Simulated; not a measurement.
Results of a calculation; reference values are marked as such.
Cs, configuration [Kr] 4d10 5s2 5p4 6s1 7s2 (not the ground configuration). Code: a radial shooting solver on a logarithmic mesh with Libxc functionals. Model: Dirac Kohn-Sham, LDA (Slater exchange, VWN5 correlation), spin-unpolarised, spherical densities, finite nucleus; open shells are shared between the two j in proportion to 2j + 1; Fermi nuclear charge, rms radius 4.8041 fm.

Normalised radial functions P(r) = r R(r) (large component), r in bohr:

```
   r/bohr * 5p3/2, o 6s1/2, + 7s1/2 (the largest magnitude, 0.83, reaches the edge; | marks zero, & curves that meet)
 0.003386                             &o
   0.0047                             *&
 0.006524                             *+o
 0.009057                             |&o
  0.01257                             |&o
  0.01745                             |+&
  0.02423                             +o *
  0.03337                             &    *
  0.04632                           o+|     *
   0.0643                          o +|     *
  0.08926                          o +|   *
   0.1239                            *&
    0.172                      *      |+ o
   0.2388                    *        | + o
   0.3315                           * &
   0.4601                       o   + |         *
   0.6388                        o  + |            *
   0.8867                             |& o
    1.231           *                 |    +    o
    1.709  *                          | +   o
    2.372        *            o   +   |
    3.293          o        *  +      |
    4.571            o              *+|
    6.346                     o       *        +
    8.809                           o *            +
    12.23                             &       +
    16.98                             & +
    23.57                             &
```

5p3/2: eigenvalue -25.175 eV, 3 radial nodes at r = 0.116, 0.347, 0.897 bohr, <r> = 1.97 bohr, 90 % of the charge inside 2.86 bohr. 6s1/2: eigenvalue -7.603 eV, 5 radial nodes at r = 0.0323, 0.128, 0.338, 0.799, 1.98 bohr, <r> = 4.02 bohr, 90 % of the charge inside 5.77 bohr. 7s1/2: eigenvalue -1.843 eV, 6 radial nodes at r = 0.0323, 0.128, 0.338, 0.796, 1.92, 4.74 bohr, <r> = 8.95 bohr, 90 % of the charge inside 12.5 bohr.

Run time: the run behind this took 0.19 s of wall time on one thread (processor not recorded).
